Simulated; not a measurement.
# Nudged elastic band run: BCl₂FH₂

Input file:

```yaml
crystal:
  periodic: [false, false, false]
  atoms:
    - { symbol: B, position_ang: [-0.009704, 0.680731, -0.379868] }
    - { symbol: F, position_ang: [0.009046, 0.101775, 0.802566] }
    - { symbol: Cl, position_ang: [1.508554, 1.091035, -1.154374] }
    - { symbol: Cl, position_ang: [-1.552298, 1.021696, -1.139778] }
    - { symbol: H, position_ang: [0.086568, -3.07013, 1.824867] }
    - { symbol: H, position_ang: [0.069235, -2.351007, 1.640788] }
basis:
  gaussian: { orbitals: "6-31G*" }
hamiltonian:
  xc: b3lyp
neb:
  order_check: false
  images: 7
  f_tol: 0.05
  max_iterations: 60
  final_atoms:
    - { symbol: B, position_ang: [0.01748794, -0.38988756, -0.53683231] }
    - { symbol: F, position_ang: [0.02883725, -0.25963246, 1.93986372] }
    - { symbol: Cl, position_ang: [1.52320406, 0.47025307, -0.8105631] }
    - { symbol: Cl, position_ang: [-1.53555828, 0.38924694, -0.79011337] }
    - { symbol: H, position_ang: [0.0495756, -1.56037215, -0.34661608] }
    - { symbol: H, position_ang: [0.02785444, -1.17550784, 2.13846214] }
  initial_path:
    images:
      - { positions_ang: [[-0.009704, 0.680731, -0.379868], [0.009046, 0.101775, 0.802566], [1.508554, 1.091035, -1.154374], [-1.552298, 1.021696, -1.139778], [0.086568, -3.07013, 1.824867], [0.069235, -2.351007, 1.640788]] }
      - { positions_ang: [[-0.00754031, 0.51974866, -0.26734843], [0.00574683, 0.01920205, 1.03167367], [1.53428158, 0.86575315, -1.07680166], [-1.56675062, 0.81107202, -1.0678004], [0.08131482, -2.66066765, 1.44609505], [0.06434871, -2.08100824, 1.52838277]] }
      - { positions_ang: [[-0.00537662, 0.35876633, -0.15482885], [0.00244765, -0.06337089, 1.26078133], [1.56000916, 0.6404713, -0.99922932], [-1.58120325, 0.60044804, -0.99582281], [0.07606164, -2.2512053, 1.0673231], [0.05946242, -1.81100948, 1.41597755]] }
      - { positions_ang: [[-0.00321293, 0.19778399, -0.04230928], [-0.00085152, -0.14594384, 1.489889], [1.58573673, 0.41518945, -0.92165699], [-1.59565587, 0.38982406, -0.92384521], [0.07080847, -1.84174295, 0.68855116], [0.05457612, -1.54101072, 1.30357232]] }
      - { positions_ang: [[-0.00104924, 0.03680166, 0.07021029], [-0.00415069, -0.22851678, 1.71899667], [1.61146431, 0.1899076, -0.84408465], [-1.61010849, 0.17920008, -0.85186761], [0.06555529, -1.43228059, 0.30977921], [0.04968983, -1.27101196, 1.19116709]] }
      - { positions_ang: [[0.00358505, -0.06987065, -0.08155036], [0.00409629, -0.2362957, 1.77421343], [1.58939925, 0.25999397, -0.83570426], [-1.59147094, 0.2317118, -0.83642905], [0.06156037, -1.46430348, 0.14568039], [0.04423098, -1.24713593, 1.42799086]] }
      - { positions_ang: [[0.00821935, -0.17654295, -0.23331101], [0.01234328, -0.24407462, 1.82943019], [1.56733418, 0.33008033, -0.82732388], [-1.57283339, 0.28422351, -0.82099049], [0.05756545, -1.49632637, -0.01841844], [0.03877213, -1.2232599, 1.66481462]] }
      - { positions_ang: [[0.01285364, -0.28321526, -0.38507166], [0.02059026, -0.25185354, 1.88464696], [1.54526912, 0.4001667, -0.81894349], [-1.55419583, 0.33673523, -0.80555193], [0.05357053, -1.52834926, -0.18251726], [0.03331328, -1.19938387, 1.90163838]] }
      - { positions_ang: [[0.01748794, -0.38988756, -0.53683231], [0.02883725, -0.25963246, 1.93986372], [1.52320406, 0.47025307, -0.8105631], [-1.53555828, 0.38924694, -0.79011337], [0.0495756, -1.56037215, -0.34661608], [0.02785444, -1.17550784, 2.13846214]] }
```

Launched with:

```bash
$ dft run input.yaml --threads 1 --pin off --max-ram 2048MiB --backend cpu --events-out ev --progress --plain --runs-dir out
```

Output, in part (warnings, iteration lines, the closing report on the highest movable image, with atoms numbered from 0):

```
NEB end point (image 0): max|allowed force component| = 1.250e-3 eV/Å (the criterion of neb.relax_end_points is 1.000e-2)
NEB end point (image 8): max|allowed force component| = 1.676e-2 eV/Å (the criterion of neb.relax_end_points is 1.000e-2)
NEB iter   1: max|band force component| = 1.038e1 eV/Å  barrier→ = 3.6850 eV  barrier← = 2.1911 eV  Δτ_max = 0.2000 Å  (218 SCF iters)
NEB iter   2: max|band force component| = 3.047e0 eV/Å  barrier→ = 2.6186 eV  barrier← = 1.1247 eV  Δτ_max = 0.2000 Å  (203 SCF iters)
NEB iter   3: max|band force component| = 2.394e0 eV/Å  barrier→ = 2.6015 eV  barrier← = 1.1076 eV  Δτ_max = 0.2000 Å  (210 SCF iters)
NEB iter   4: max|band force component| = 7.047e0 eV/Å  barrier→ = 3.5962 eV  barrier← = 2.1023 eV  Δτ_max = 0.0999 Å  (200 SCF iters)
NEB iter   5: max|band force component| = 7.133e0 eV/Å  barrier→ = 3.3912 eV  barrier← = 1.8973 eV  Δτ_max = 0.0504 Å  (193 SCF iters)
NEB iter   6: max|band force component| = 5.312e0 eV/Å  barrier→ = 2.6956 eV  barrier← = 1.2017 eV  Δτ_max = 0.0995 Å  (196 SCF iters)
NEB iter   7: max|band force component| = 3.407e0 eV/Å  barrier→ = 2.2138 eV  barrier← = 0.7199 eV  Δτ_max = 0.1002 Å  (182 SCF iters)
NEB iter   8: max|band force component| = 2.066e0 eV/Å  barrier→ = 2.3112 eV  barrier← = 0.8173 eV  Δτ_max = 0.1009 Å  (190 SCF iters)
NEB iter   9: max|band force component| = 7.593e-1 eV/Å  barrier→ = 2.2778 eV  barrier← = 0.7839 eV  Δτ_max = 0.1892 Å  (181 SCF iters)
NEB iter  10: max|band force component| = 1.964e1 eV/Å  barrier→ = 3.5599 eV  barrier← = 2.0660 eV  Δτ_max = 0.0948 Å  (197 SCF iters)
NEB iter  11: max|band force component| = 7.299e0 eV/Å  barrier→ = 2.3536 eV  barrier← = 0.8597 eV  Δτ_max = 0.1488 Å  (188 SCF iters)
NEB iter  12: max|band force component| = 3.312e0 eV/Å  barrier→ = 2.3267 eV  barrier← = 0.8328 eV  Δτ_max = 0.1679 Å  (183 SCF iters)
NEB iter  13: max|band force component| = 1.998e0 eV/Å  barrier→ = 2.3383 eV  barrier← = 0.8443 eV  Δτ_max = 0.1974 Å  (189 SCF iters)
NEB iter  14: max|band force component| = 1.591e0 eV/Å  barrier→ = 2.3199 eV  barrier← = 0.8260 eV  Δτ_max = 0.2000 Å  (201 SCF iters)
NEB iter  15: max|band force component| = 2.828e1 eV/Å  barrier→ = 4.4135 eV  barrier← = 2.9196 eV  Δτ_max = 0.1013 Å  (202 SCF iters)
NEB iter  16: max|band force component| = 1.251e1 eV/Å  barrier→ = 2.3432 eV  barrier← = 0.8493 eV  Δτ_max = 0.2000 Å  (188 SCF iters)
NEB iter  17: max|band force component| = 5.444e0 eV/Å  barrier→ = 2.3514 eV  barrier← = 0.8575 eV  Δτ_max = 0.1903 Å  (197 SCF iters)
NEB iter  18: max|band force component| = 2.926e0 eV/Å  barrier→ = 2.3286 eV  barrier← = 0.8347 eV  Δτ_max = 0.1874 Å  (197 SCF iters)
NEB iter  19: max|band force component| = 3.388e0 eV/Å  barrier→ = 2.3444 eV  barrier← = 0.8505 eV  Δτ_max = 0.1030 Å  (191 SCF iters)
NEB iter  20: max|band force component| = 4.001e0 eV/Å  barrier→ = 2.3368 eV  barrier← = 0.8429 eV  Δτ_max = 0.0508 Å  (188 SCF iters)
NEB iter  21: max|band force component| = 4.728e0 eV/Å  barrier→ = 2.3349 eV  barrier← = 0.8410 eV  Δτ_max = 0.1003 Å  (172 SCF iters)
NEB iter  22: max|band force component| = 1.513e0 eV/Å  barrier→ = 2.3315 eV  barrier← = 0.8376 eV  Δτ_max = 0.0734 Å  (182 SCF iters)
NEB iter  23: max|band force component| = 6.724e-1 eV/Å  barrier→ = 2.3169 eV  barrier← = 0.8230 eV  Δτ_max = 0.1855 Å  (189 SCF iters)
NEB iter  24: max|band force component| = 1.350e1 eV/Å  barrier→ = 2.3376 eV  barrier← = 0.8437 eV  Δτ_max = 0.1038 Å  (198 SCF iters)
NEB iter  25: max|band force component| = 3.629e0 eV/Å  barrier→ = 2.3307 eV  barrier← = 0.8368 eV  Δτ_max = 0.2000 Å  (191 SCF iters)
NEB iter  26: max|band force component| = 6.682e0 eV/Å  barrier→ = 2.3241 eV  barrier← = 0.8302 eV  Δτ_max = 0.1037 Å  (203 SCF iters)
NEB iter  27: max|band force component| = 2.516e0 eV/Å  barrier→ = 2.3213 eV  barrier← = 0.8274 eV  Δτ_max = 0.0504 Å  (174 SCF iters)
NEB iter  28: max|band force component| = 1.106e0 eV/Å  barrier→ = 2.3282 eV  barrier← = 0.8343 eV  Δτ_max = 0.0982 Å  (186 SCF iters)
NEB iter  29: max|band force component| = 1.748e0 eV/Å  barrier→ = 2.3308 eV  barrier← = 0.8368 eV  Δτ_max = 0.0504 Å  (173 SCF iters)
NEB iter  30: max|band force component| = 4.809e-1 eV/Å  barrier→ = 2.3413 eV  barrier← = 0.8474 eV  CI = image 6  Δτ_max = 0.0989 Å  (189 SCF iters)
NEB iter  31: max|band force component| = 1.239e0 eV/Å  barrier→ = 2.3419 eV  barrier← = 0.8480 eV  CI = image 6  Δτ_max = 0.0503 Å  (179 SCF iters)
NEB iter  32: max|band force component| = 1.263e0 eV/Å  barrier→ = 2.3421 eV  barrier← = 0.8482 eV  CI = image 6  Δτ_max = 0.0250 Å  (179 SCF iters)
NEB iter  33: max|band force component| = 4.227e-1 eV/Å  barrier→ = 2.3422 eV  barrier← = 0.8483 eV  CI = image 6  Δτ_max = 0.0498 Å  (165 SCF iters)
NEB iter  34: max|band force component| = 4.415e-1 eV/Å  barrier→ = 2.3422 eV  barrier← = 0.8483 eV  CI = image 6  Δτ_max = 0.0251 Å  (166 SCF iters)
NEB iter  35: max|band force component| = 9.596e-1 eV/Å  barrier→ = 2.3423 eV  barrier← = 0.8484 eV  CI = image 6  Δτ_max = 0.0125 Å  (165 SCF iters)
NEB iter  36: max|band force component| = 2.784e-1 eV/Å  barrier→ = 2.3423 eV  barrier← = 0.8484 eV  CI = image 6  Δτ_max = 0.0227 Å  (163 SCF iters)
NEB iter  37: max|band force component| = 9.287e-2 eV/Å  barrier→ = 2.3423 eV  barrier← = 0.8484 eV  CI = image 6  Δτ_max = 0.0250 Å  (156 SCF iters)
NEB iter  38: max|band force component| = 2.720e-1 eV/Å  barrier→ = 2.3423 eV  barrier← = 0.8484 eV  CI = image 6  Δτ_max = 0.0123 Å  (153 SCF iters)
NEB iter  39: max|band force component| = 1.466e-1 eV/Å  barrier→ = 2.3423 eV  barrier← = 0.8484 eV  CI = image 6  Δτ_max = 0.0249 Å  (148 SCF iters)
NEB iter  40: max|band force component| = 3.961e-1 eV/Å  barrier→ = 2.3423 eV  barrier← = 0.8484 eV  CI = image 6  Δτ_max = 0.0124 Å  (162 SCF iters)
NEB iter  41: max|band force component| = 4.222e-1 eV/Å  barrier→ = 2.3423 eV  barrier← = 0.8484 eV  CI = image 6  Δτ_max = 0.0063 Å  (146 SCF iters)
NEB iter  42: max|band force component| = 1.385e-1 eV/Å  barrier→ = 2.3423 eV  barrier← = 0.8484 eV  CI = image 6  Δτ_max = 0.0125 Å  (147 SCF iters)
NEB iter  43: max|band force component| = 3.075e-1 eV/Å  barrier→ = 2.3423 eV  barrier← = 0.8484 eV  CI = image 6  Δτ_max = 0.0063 Å  (157 SCF iters)
NEB iter  44: max|band force component| = 2.737e-1 eV/Å  barrier→ = 2.3423 eV  barrier← = 0.8484 eV  CI = image 6  Δτ_max = 0.0031 Å  (150 SCF iters)
NEB iter  45: max|band force component| = 1.253e-1 eV/Å  barrier→ = 2.3423 eV  barrier← = 0.8484 eV  CI = image 6  Δτ_max = 0.0062 Å  (133 SCF iters)
NEB iter  46: max|band force component| = 1.391e-1 eV/Å  barrier→ = 2.3423 eV  barrier← = 0.8484 eV  CI = image 6  Δτ_max = 0.0031 Å  (149 SCF iters)
NEB iter  47: max|band force component| = 1.548e-1 eV/Å  barrier→ = 2.3423 eV  barrier← = 0.8484 eV  CI = image 6  Δτ_max = 0.0016 Å  (135 SCF iters)
NEB iter  48: max|band force component| = 1.066e-1 eV/Å  barrier→ = 2.3423 eV  barrier← = 0.8484 eV  CI = image 6  Δτ_max = 0.0031 Å  (133 SCF iters)
NEB iter  49: max|band force component| = 3.056e-2 eV/Å  barrier→ = 2.3423 eV  barrier← = 0.8484 eV  CI = image 6  Δτ_max = 0.0000 Å  (299 SCF iters)
Total energy: -28471.70970930 eV, -1046.3160329989 hartree
Atom 0 at     0.014565    -0.260604     0.010220 Å, force    -0.000029    -0.000008     0.000023 eV/Å
Atom 1 at     0.015968    -0.113555     1.612639 Å, force     0.000002    -0.000001    -0.000008 eV/Å
Atom 2 at     1.546024     0.325712    -0.672908 Å, force     0.000013     0.000003    -0.000007 eV/Å
Atom 3 at    -1.543455     0.262182    -0.664371 Å, force     0.000007     0.000000     0.000001 eV/Å
Atom 4 at     0.041672    -1.559437     0.155834 Å, force     0.000004    -0.000000     0.000004 eV/Å
Atom 5 at     0.036627    -1.180198     1.152788 Å, force     0.000003     0.000006    -0.000013 eV/Å
Dipole moment:     0.008892    -0.400580     0.235856 e Å
```

It converged. Neighbouring images differ by up to 1.5 eV, so the band resolves the path poorly. A vibrational analysis at the climbing image gives one clearly imaginary mode, 1262i cm⁻¹: a first-order saddle point. The orbitals stay closed-shell, which can raise the energy where a bond breaks towards radicals; this wasn't checked here.

Final band (atoms are numbered from 1 in the order of the input):

```json
{"image": "0", "path coordinate (Å)": "0.00", "energy (eV)": "0.00", "B1–F2 (Å)": "1.32", "H5–H6 (Å)": "0.74", "B1–H5 (Å)": "4.35"}
{"image": "1", "path coordinate (Å)": "0.64", "energy (eV)": "0.00", "B1–F2 (Å)": "1.32", "H5–H6 (Å)": "0.74", "B1–H5 (Å)": "3.98"}
{"image": "2", "path coordinate (Å)": "1.27", "energy (eV)": "0.01", "B1–F2 (Å)": "1.32", "H5–H6 (Å)": "0.74", "B1–H5 (Å)": "3.55"}
{"image": "3", "path coordinate (Å)": "1.91", "energy (eV)": "0.03", "B1–F2 (Å)": "1.32", "H5–H6 (Å)": "0.74", "B1–H5 (Å)": "3.02"}
{"image": "4", "path coordinate (Å)": "2.55", "energy (eV)": "0.16", "B1–F2 (Å)": "1.32", "H5–H6 (Å)": "0.74", "B1–H5 (Å)": "2.44"}
{"image": "5", "path coordinate (Å)": "3.18", "energy (eV)": "0.86", "B1–F2 (Å)": "1.35", "H5–H6 (Å)": "0.76", "B1–H5 (Å)": "1.80"}
{"image": "6", "path coordinate (Å)": "3.81", "energy (eV)": "2.34", "B1–F2 (Å)": "1.61", "H5–H6 (Å)": "1.07", "B1–H5 (Å)": "1.31"}
{"image": "7", "path coordinate (Å)": "4.48", "energy (eV)": "1.64", "B1–F2 (Å)": "2.11", "H5–H6 (Å)": "1.74", "B1–H5 (Å)": "1.20"}
{"image": "8", "path coordinate (Å)": "5.15", "energy (eV)": "1.49", "B1–F2 (Å)": "2.48", "H5–H6 (Å)": "2.51", "B1–H5 (Å)": "1.19"}
```

The run took 13 min on 1 thread of AMD EPYC 7R43 64-Core Processor (Zen 3) (shared host), peak memory 0.15 GiB.
